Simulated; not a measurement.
A made-up structure of CH₂F₂Si, singlet:

F1  (0.837, -1.397, -0.717)
C2  (0.608, -0.145, -0.395)
Si3  (-0.515, 0.173, 0.342)
F4  (-1.506, -0.992, 0.782)
H5  (1.234, 0.751, -0.649)
H6  (-0.657, 1.609, 0.637)
(Å)

It is relaxed with PBE-D4/def2-SVP and then PBE0-D4/def2-TZVP. Atoms count as bonded within 1.22 times the sum of their covalent radii (H–H: 0.88 Å). The end point is not checked to be a true minimum.

**Question.** Does its bonding change? (Judge from chemistry; the calculation decides.)

**Answer.** Computed: No: no bond forms or breaks.

Where it ends: The first stage lowers the energy by 4.07 eV in 7 steps. It ends as CH₂F₂Si ([F][CH][SiH][F]):
```xyz
6
angstrom
F 1.1284 -1.4146 -0.8984
C 0.7446 -0.1966 -0.4862
Si -0.6356 0.2151 0.4220
F -1.7310 -0.8031 0.9479
H 1.4228 0.5988 -0.7880
H -0.9292 1.6003 0.8028
```

Labels in which every atom is bracketed show which atoms are joined, not bond orders.

For scale, one of the runs: PBE0-D4/def2-TZVP relaxation, 142 basis functions, launched by `dft run in.yaml --threads 2 --pin off --events-out ev --progress --plain --max-ram 4352MiB`. The run took about 18 s on 2 CPU threads of an Arm Neoverse V1 (shared host).
